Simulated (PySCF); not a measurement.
## Removal energies of Pa⁷³⁺ from EOM-IP-GCCSD

Reference: closed-shell Pa⁷³⁺, [Ar]; one electron is removed. Calculated with PySCF 2.14, two-component X2C-1e with screened spin-orbit coupling, an uncontracted even-tempered set (17 s from 9.7 bohr⁻², ratio 2.6; 15 p from 13 bohr⁻², ratio 2.6; 5 d from 13 bohr⁻², ratio 2.8; 3 f from 190 bohr⁻², ratio 2.8); frozen [Ne]; the 64 highest virtual spinors dropped; of the others 54 kept and the rest restored at second order. No Breit or QED terms. Binding energies in eV.

```csv
level,Koopmans,second order,EOM-CCSD
3s1/2,10747.4,10735.4,10717.6
3p1/2,10446.0,10445.1,10445.0
3p3/2,9469.5,9471.0,9471.3
```

One-hole weights below 0.9, a sign of mixing with satellites: 3s1/2 (0.75).

For comparison, the ionisation energy of Pa⁷³⁺ is 9460 ± 90 eV (theoretical estimate listed by NIST; NIST Atomic Spectra Database, ionization energies).
